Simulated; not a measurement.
# How the barrier moves along a series

1,2-elimination: in every member these bonds form or tighten: C–H; these break or loosen: B–C, H–N. Only the spectator groups change.

Gas-phase electronic energies, without zero-point energy, by CCSD(T) at an estimated basis limit (MP2 extrapolated from triple and quadruple zeta, plus CCSD(T) − MP2 in triple zeta); the program, def2-TZVPP and QZVPP, frozen cores, on PBE0-D4/def2-TZVP structures. Extrapolation: Hartree–Fock as exp(−7.88 √X), correlation as X^−2.97. All energies, in kcal/mol, count from the reactant; the end structure is reached by relaxing down from the saddle. Brackets give SMILES, or, where every atom is bracketed, only which atoms are joined. Steps whose reference was doubtful or whose search ended elsewhere are left out.

| reactants | products | saddle | end structure | saddle by PBE-D4/TZ |
| --- | --- | --- | --- | --- |
| CH₅BClN ([CH3][B]([NH2])[Cl]) | BNHCl ([NH][B][Cl]) + CH₄ | 84.73 | 41.63 | 76.13 |
| CH₆BN ([CH3][BH][NH2]) | BNH₂ ([BH][NH]) + CH₄ | 81.48 | 31.73 | 73.67 |
| C₂H₈BN ([CH3][B]([CH3])[NH2]) | CH₄BN ([CH3][B][NH]) + CH₄ | 80.54 | 29.35 | 72.51 |
| C₂H₇BFN ([CH3][CH2][B]([NH2])[F]) | BNHF ([NH][B][F]) + C₂H₆ (CC) | ? | 45.71 | 75.18 |
| C₂H₈BN ([CH3][CH2][BH][NH2]) | BNH₂ ([BH][NH]) + C₂H₆ (CC) | 80.07 | 30.71 | 72.18 |

(1) Fit a straight line of the saddle against the PBE-D4 saddle to the 4 complete rows, and use it to predict the missing value.

(2) With the table complete, does the saddle's height follow the energy of the end structure?

(3) How do the PBE-D4 saddles lie against the coupled-cluster estimate?

The T1 diagnostic stays at or below 0.014.

For scale, one of the runs: CCSD(T)/def2-TZVPP, 253 basis functions, launched by `dft run in.yaml --threads 4 --pin off --events-out ev --progress --plain --max-ram 9574MiB`. The run took 2.6 min on 4 CPU threads of an Arm Neoverse V2 (shared host), with 6 GiB of host memory at its peak.

## Answers

(1) Means: x̄ = 73.62, ȳ = 81.70. Σ(x − x̄)(y − ȳ) = 11.23 and Σ(x − x̄)² = 9.608, so the slope is 1.169 (correlation 1.00). For x = 75.18: y = 81.70 + 1.169 × (75.18 − (73.62)) = 83.52 kcal/mol. The calculation gives 84.07 kcal/mol, so the line misses by 0.55 kcal/mol.



(2) Yes: it rises by about 0.3 kcal/mol for each kcal/mol by which the end lies higher (correlation 0.93 over 5 members).

(3) All lower, by 7.81 to 8.89 kcal/mol.
